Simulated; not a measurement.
Q: Name a neutral molecule of C, N, Si and H with LUMO energy (PBE0/def2-TZVPP) between -0.80 and -0.50 eV and size of the dipole moment (B3LYP/def2-TZVPP) between 0.95 and 1.25 D (PBE0-D4/def2-TZVP geometry).

A: `[SiH3][SiH]1NC[SiH2]1` (-0.58 eV, 1.17 D); `N=C[SiH2]N` (-0.74 eV, 1.07 D); `C=C[SiH2]CN` (-0.52 eV, 1.03 D); `C=N[SiH2]NC` (-0.78 eV, 1.18 D). Other molecules can fit too; these were computed, each in one conformer that needn't be the lowest.

B3LYP here is the variant with VWN-RPA as its local correlation; programs differ in this.

Wall-clock times of runs on species here: PBE0-D4/def2-TZVP vibrational analysis (2 runs), 2.3 to 6.5 min each. They ran on 2 to 4 threads of Arm Neoverse V2 (where recorded). Some shared hosts; development build.
